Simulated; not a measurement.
Charge is removed step by step from the 6p down level of the nobelium ion No3+, starting from [Hg] 5f13 6p(up 3, down 3). Calculated with a radial shooting solver on a logarithmic mesh with Libxc functionals: scalar-relativistic Kohn-Sham, r2SCAN, spin-polarised, spherical densities, finite nucleus; open shells are filled with parallel spins first (spin-orbit coupling, left out, can overturn this in heavy ions); meta-GGA in the generalised Kohn-Sham scheme; Fermi nuclear charge, rms radius 5.9 fm (estimated from 0.836 A^(1/3) + 0.57 fm).

removed (e)  E - E(0) (eV)  eigenvalue (eV)  E minus straight line (eV)
0                    0.000          -55.269                       0.000
0.125                7.000          -56.883                      -0.710
0.25                14.203          -58.501                      -1.219
0.375               21.607          -60.124                      -1.525
0.5                 29.215          -61.751                      -1.628
0.625               37.026          -63.383                      -1.527
0.75                45.041          -65.018                      -1.223
0.875               53.261          -66.657                      -0.714
1                   61.686          -68.300                       0.000

Removing the whole electron costs 61.686 eV by Delta-SCF, against 55.269 eV from minus the eigenvalue at the starting occupation. Slater's transition state (half an electron removed) gives 61.751 eV. Integrating minus the eigenvalue over the occupation (Janak's theorem) gives 61.762 eV. In this scalar-relativistic scheme the density is built from large components alone, so the theorem holds only approximately. The mean slope of the eigenvalue, de/dn, is 13.0 eV per electron.

Time and hardware: 9 timed runs behind this took 0.42 to 0.43 s of wall time each (median 0.42 s), on one thread of Arm Neoverse N1. The hosts were shared with other jobs.
